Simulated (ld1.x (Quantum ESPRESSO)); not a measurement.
## hafnium: TM pseudisation with PBEsol, scalar-relativistic reference atom.

- Element: Hf
- Generator: ld1.x (Quantum ESPRESSO) 7.5
- Type: norm-conserving Troullier–Martins (Kleinman–Bylander form)
- Functional: PBEsol
- Relativity: scalar-relativistic
- Frozen core: [Kr] 4d10 4f14
- Valence charge: 12
- Reference configuration: 5s2 5p6 5d2 6s1.75 6p0.25
- Partial waves: 5s (bound): rc 1.70 bohr; 5d (bound): rc 3.05 bohr; 5p (bound): rc 2.15 bohr
- Local potential: the p channel
- Core correction: none

Occupied shells without a wave of their own: 6p, 6s. They enter only through the test configuration that unscreens the potential.

Calculated quality:

| Item | Value |
| --- | --- |
| Cutoffs needed | 50 Ry and 70 Ry (the cutoffs (Ry, on a coarse ladder) from which the occupation-weighted sum of valence levels, in a spherical-Bessel basis at the reference potential, stays within 10 and 1 mRy of its value at 400 Ry) |
| Ghost test | no extra level below or beside the all-electron valence levels (s, d, p, f tested) (spherical-Bessel basis up to 400 Ry, 20 bohr box) |
| Largest excitation error | +97 meV (all-electron minus pseudo) for 5s2 5p6 5d2 6s1 6p1, out of 7 test configurations |

Generation and tests took about 3.6 s on one core of a shared server CPU.
